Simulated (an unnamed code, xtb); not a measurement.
One start relaxed at several levels (xtb for GFN2-xTB, else the unnamed code in def2-TZVP; correlated levels with the program's default frozen cores; the unnamed code runs restricted): [AlHCl]+, start shape: bent 150.

```xyz
3

Al    -0.1146    -0.0448    -0.3860
H     -0.0695     1.3235    -1.1226
Cl     0.1841    -1.2788     1.5086
```
Charge +1, spin multiplicity 1.

Bonds are judged by distance (1.2 times the sum of covalent radii, 1.32 for bridging hydrogen, 1.5 where pieces are held stiffly; atoms across a flat four-ring of two O, N, S or halogen bridges, and doubly bridged s-block atoms, are not joined).

| level | first stationary point | lowering from it (kcal/mol) | final structure | point group | Al–Cl bonds (Å) | Al–H bonds (Å) | lowest mode (cm⁻¹) | rough cost (core-s, shared machine) |
|---|---|---|---|---|---|---|---|---|
| GFN2-xTB | minimum | 0.0 | same bonds, linear | C∞v | 1.969 | 1.525 | 601 | - |
| HF | minimum | 0.0 | same bonds, linear | C∞v | 1.996 | 1.533 | 424 | 10 |
| MP2 | minimum | 0.0 | same bonds, linear | C∞v | 2.006 | 1.540 | 405 | 20 |
| CCSD(T) | minimum | 0.0 | same bonds, linear | C∞v | 2.009 | 1.546 | 397 | 100 |
